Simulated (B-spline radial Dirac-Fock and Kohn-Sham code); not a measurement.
# Hs³⁺ 4p1/2: cross section and angular parameters

System: the Hs³⁺ ion in the configuration [Rn] 5f14 6d4 7s1 (predicted ground configuration); threshold 2416.7 eV (orbital energy of the model). Calculated with a radial atomic solver, using Dirac-Hartree-Slater photoionisation with a Latter tail; cross sections with all multipoles, angular parameters from the dipole term and its interference with E2.

The run's input, task.json:

```json
{"items": [{
  "Z": 108,
  "q": 3,
  "cfg": [[1, 0, 2], [2, 0, 2], [2, 1, 6], [3, 0, 2], [3, 1, 6], [3, 2, 10], [4, 0, 2], [4, 1, 6], [4, 2, 10], [4, 3, 14], [5, 0, 2], [5, 1, 6], [5, 2, 10], [5, 3, 14], [6, 0, 2], [6, 1, 6], [6, 2, 4], [7, 0, 1]],
  "A": 269,
  "rrms": 5.9666,
  "do": "xps",
  "hv": [56.7, 67.9, 71.0, 71.4, 107.0, 109.0, 150, 200, 400, 484.0, 812.0, 966.0, 1253.6, 1590.0, 2000, 2750.0, 3220.0, 3240.0, 4000, 4080.0, 4090.0, 5470.0, 5480.0, 6000, 6440.0, 9220.0, 11700.0, 12000, 12500.0]
}]}
```

Launch: `python xray2_run.py task.json out`

For linearly polarised light dσ/dΩ = σ/(4π) [1 + β P₂(cos θ) + (δ + γ cos²θ) sin θ cos φ], with θ from the polarisation vector and φ the angle between the beam and the projection of the electron momentum on the plane normal to the polarisation.

```
hν (eV)  σ (kb)      β      γ       δ
   2750    8.49  0.054  0.268   0.292
   3220       ?      ?      ?       ?
   3240    8.21  0.689  1.121   0.099
   4000    7.43  1.141  1.200   0.005
   4080    7.34  1.171  1.181   0.001
   4090    7.32  1.175  1.178   0.000
   5470    5.79  1.470  0.735  -0.029
   5480    5.78  1.471  0.732  -0.029
   6000    5.28  1.525  0.586  -0.031
   6440    4.88  1.558  0.479  -0.031
   9220    3.04  1.655  0.102  -0.028
  11700    2.13  1.672  0.039  -0.024
  12000    2.05  1.673  0.041  -0.023
  12500    1.92  1.673  0.048  -0.023
```

Problem. Give the values at 3220 eV.

Solution. σ = 8.22 kb, β = 0.671, γ = 1.106, δ = 0.103.
